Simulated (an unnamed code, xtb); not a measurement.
Two isomers of C3H7ClGeO

Structure a is `Cl[CH2][Ge@@H]1[CH2]C[O]1`, a singlet and structure b is `C[C](=O)[GeH2][CH2]Cl`, a singlet. Both are isolated molecules in the gas phase, relaxed with PBE0-D3(BJ)/def2-SVP; each stands in its lowest conformer found.

Q: Estimate E(b) − E(a) at the level CCSD(T)/def2-SVP + ΔMP2/def2-TZVPP.

A: Not settled: CCSD(T)/def2-SVP + ΔMP2/def2-TZVPP gives E(b) − E(a) = +6.1 kcal/mol, but this leans on the basis-set step: CCSD(T) alone gives −0.1 kcal/mol.

Level by level:

```
                             level              geometry  E(b) − E(a) (kcal/mol)  departure from the last row (kcal/mol)  job, with rough time for the two
              PBE0-D3(BJ)/def2-SVP  PBE0-D3(BJ)/def2-SVP                      +2.9                                    −3.2             optimisation, 2.3 min
                       HF/def2-SVP  PBE0-D3(BJ)/def2-SVP                      −0.1                                    −6.2           part of the CCSD(T) run
                      MP2/def2-SVP  PBE0-D3(BJ)/def2-SVP                      +2.0                                    −4.1           part of the CCSD(T) run
                  CCSD(T)/def2-SVP  PBE0-D3(BJ)/def2-SVP                      −0.1                                    −6.2                      single point
CCSD(T)/def2-SVP + ΔMP2/def2-TZVPP  PBE0-D3(BJ)/def2-SVP                      +6.1                                                     single point, 1.9 min
```

As drawn, b has 1 C=O, 1 Ge–H in place of 1 C–O, 1 Ge–O, 1 C–H. Structure a has a 4-membered ring, b no ring.

HF/def2-SVP, CCSD(T)/def2-SVP find them nearly level. The largest departure from CCSD(T)/def2-SVP + ΔMP2/def2-TZVPP is that of HF/def2-SVP, 6.2 kcal/mol. Levels run at GFN2-xTB geometries aren't shown. The last row adds to CCSD(T) the change of the MP2 difference between the two basis sets, here +6.2 kcal/mol, a large step that makes the value less sure.

With thermal terms from frequencies at re-optimised GFN2-xTB minima (ideal gas, soft modes damped towards free rotors, one conformer each, 298.15 K, 1 atm): the zero-point term adds −2.6 kcal/mol; ΔH is +4.1 and ΔG +2.6 kcal/mol.

The correlated steps freeze 18 core orbitals; the filled d shell of Ge is correlated, in a basis made for valence electrons. Mirror images aren't counted in ΔG. Codes used: unnamed code, xtb 6.7.1; the last row on 2 threads of Intel(R) Xeon(R) Processor @ 2.70GHz on a shared host.

Wall time of the runs with 13 atoms in the input: unnamed code (10 runs), 0.62 to 88 s each. They ran on 2 threads of Intel Xeon at 2.7 GHz. The times give a sense of scale. The machines were shared, so the times are rough. The unnamed code was a development build.
